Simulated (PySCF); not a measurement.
Lowest empty level (eV) of eight silicon and germanium compounds: PBE beside B3LYP, computed with PySCF for isolated molecules in the bases named; differences from unrounded values. The eight are the first of their class met in an unordered collection, after screening for sound electronic states; none was chosen by its value. Each molecule has one DFT geometry for both levels.

```csv
molecule,basis,B3LYP,PBE,difference
"CH₁₀FNSi₃, SMILES N[C@H]([SiH3])[Si@@H](F)[SiH3]",def2-TZVP,-0.53,-1.22,-0.68
"CH7NOSi3, SMILES O[Si@H]1N=C([SiH3])[SiH2]1",def2-TZVP,-1.75,…,…
"C₂H₆N₂OSi, SMILES C[Si@@H](N)N=C=O",def2-TZVP,0.16,…,…
"Si(F)(OH)2(SiH3) (FH₅O₂Si₂), SMILES O[Si](O)(F)[SiH3]",def2-TZVP,-0.16,-0.81,-0.65
"C₃H₆FNSi, SMILES C(=C1\CN[SiH2]1)/F",def2-TZVP,-0.45,-1.19,-0.75
"Cl2FGeH2N, SMILES [Cl][Ge]([Cl])([NH2])[F]",def2-TZVP,-1.67,…,…
"CH7FSi2, SMILES F[SiH2]C[SiH3]",def2-TZVP,-0.13,-0.79,-0.66
"C₂H₇ClSi₃, SMILES [SiH2]1C(=C)[Si@@H]([SiH2]1)Cl",def2-TZVP,-2.19,-2.92,-0.73
```

Task: Some entries are withheld; supply them. (Estimate from the structure and the level; the computed values follow.)

Result: 
- Cl2FGeH2N, SMILES [Cl][Ge]([Cl])([NH2])[F], PBE: -2.35
- Cl2FGeH2N, SMILES [Cl][Ge]([Cl])([NH2])[F], difference: -0.68
- C₂H₆N₂OSi, SMILES C[Si@@H](N)N=C=O, PBE: -0.41
- C₂H₆N₂OSi, SMILES C[Si@@H](N)N=C=O, difference: -0.57
- CH7NOSi3, SMILES O[Si@H]1N=C([SiH3])[SiH2]1, PBE: -2.63
- CH7NOSi3, SMILES O[Si@H]1N=C([SiH3])[SiH2]1, difference: -0.87

PBE lies below B3LYP in 8 and above it in 0 of the eight; the mean signed difference is -0.70 and the largest -0.87 eV.
